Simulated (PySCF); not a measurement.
VI2(OMe)2, C2H6I2O2V (doublet state).
Bonds: V1–I2, V1–I3, V1–O4, V1–O9, O4–C5, O9–C10. Hydrogens: H6, H7, H8 on C5; H11, H12, H13 on C10.

A GFN2-xTB structure was refined with PySCF, PBE0-D3(BJ)/def2-SVP geometry optimisation, gas phase, def2 core potentials past Kr. Its GFN2-xTB values:

```
coordinate  GFN2-xTB
     V1–I2   2.572 Å
     V1–O4   1.576 Å
     O4–C5   1.359 Å
     C5–H6   1.100 Å
  V1–O4–C5    174.7°
  I2–V1–I3    100.4°
  I2–V1–O4     98.8°
  O4–V1–O9    153.1°
```

**Question.** How do these coordinates change at the PBE0-D3(BJ)/def2-SVP level?

**Answer.** 
| coordinate | PBE0-D3(BJ)/def2-SVP (Å or °) | change |
| --- | --- | --- |
| V1–O4 | 1.710 | +0.134 |
| O4–C5 | 1.403 | +0.044 |
| V1–I2 | 2.545 | -0.027 |
| C5–H6 | 1.102 | +0.002 |
| V1–O4–C5 | 136.8 | -37.9 |
| O4–V1–O9 | 116.0 | -37.1 |
| I2–V1–O4 | 108.9 | +10.1 |
| I2–V1–I3 | 104.5 | +4.1 |

The energy falls by 118.4 kJ/mol over 18 energy and gradient evaluations, the largest force component goes from 0.1056 to 1.6e-04 Eh/bohr, and the atoms move by 0.248 Å rms after alignment. Among the bonds, V1–O4 and V1–O9 change most and about equally (+0.133 to +0.134 Å). Bonds longer at the end by more than 0.005 Å: 4 of 12; shorter: 2. Rotational constants go from 802.8, 392.9, 379.2 to 780.3, 374.1, 372.1 MHz.

The run used 169 basis functions and 209 SCF cycles in all.

Not checked by PBE0-D3(BJ)/def2-SVP frequencies. ⟨S²⟩ = 0.766 (exact for a doublet: 0.75).

Neither the SCF state along the optimisation nor the shape of the open-shell metal species was proved the lowest: other solutions of the same spin, or a structure of lower symmetry, can lie below.

The PBE0-D3(BJ)/def2-SVP geometry optimisation behind this (13 atoms in its input) took 15 min of wall time on one thread (processor not recorded).
